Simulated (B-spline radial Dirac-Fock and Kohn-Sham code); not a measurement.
Binding energies of Pa at several levels of theory

System: the free protactinium atom, configuration [Rn] 5f2 6d1 7s2.

The density-functional columns are spherical, spin-unpolarised Dirac-Kohn-Sham results without Breit or QED terms: −ε is minus the orbital energy of the initial state and ΔSCF the difference of two total energies, and "half-occupied" is minus the orbital energy with half an electron removed (Slater transition state). The reference in the last column comes from multi-electron Dirac-Fock with separately optimised hole states, Breit and Lamb-shift corrections added in first order. All numbers are from a B-spline atomic structure program, in eV; a selection of levels is shown. The Kohn-Sham columns are given as differences from the reference. For the 1s level of heavy atoms much of the gap between ΔSCF and the reference is the Breit and QED part, -708.1 eV here; for other levels the error of the functional can be larger.

```csv
level,PBE0 −ε − DF,LDA −ε − DF,LDA half-occupied − DF,PBE ΔSCF − DF,Dirac-Fock
1s,+226.8,-52.7,+703.9,+788.5,112598.4
2s,-86.4,-183.7,-40.0,-26.7,21119.0
2p1/2,-36.5,-112.3,+76.4,+83.4,20318.0
2p3/2,-80.0,-150.9,-3.8,-0.7,16735.4
3s,-66.6,-113.2,-70.5,-66.8,5377.1
3p1/2,-49.8,-89.1,-42.5,-40.9,5015.9
3p3/2,-54.7,-90.4,-50.6,-49.9,4185.5
3d3/2,-36.7,-65.8,-17.3,-17.3,3615.2
3d5/2,-39.7,-68.6,-22.4,-22.4,3448.1
4s,-41.9,-66.9,-48.3,-46.4,1396.7
4p1/2,-34.8,-56.5,-37.8,-36.7,1234.1
4p3/2,-34.9,-55.2,-38.3,-37.3,1017.0
4d3/2,-24.6,-40.5,-23.5,-23.2,756.6
4d5/2,-24.7,-40.3,-23.8,-23.5,716.5
4f5/2,-9.3,-19.2,-2.1,-2.3,372.5
4f7/2,-9.7,-19.5,-2.7,-2.9,362.6
5s,-15.2,-24.7,-15.7,-15.7,317.6
5p1/2,-11.1,-18.9,-10.2,-10.4,253.0
5p3/2,-11.7,-19.5,-11.7,-11.5,203.1
5d3/2,-3.7,-8.3,-1.2,-1.2,105.5
5d5/2,-3.8,-8.4,-1.4,-1.3,98.05
5f,-3.8,-2.4,+2.4,+2.3,4.83
6s,-4.2,-7.5,-2.6,-2.8,53.04
6p1/2,-1.6,-3.8,+0.7,+0.5,32.54
6p3/2,-1.7,-3.6,+0.5,+0.4,24.11
6d,-2.7,-2.0,+1.0,+0.9,4.49
7s,-0.3,-0.8,+1.6,+1.4,5.15
```

Values without a named source are computed, but for edge energies of neutral atoms, which are taken from tables.
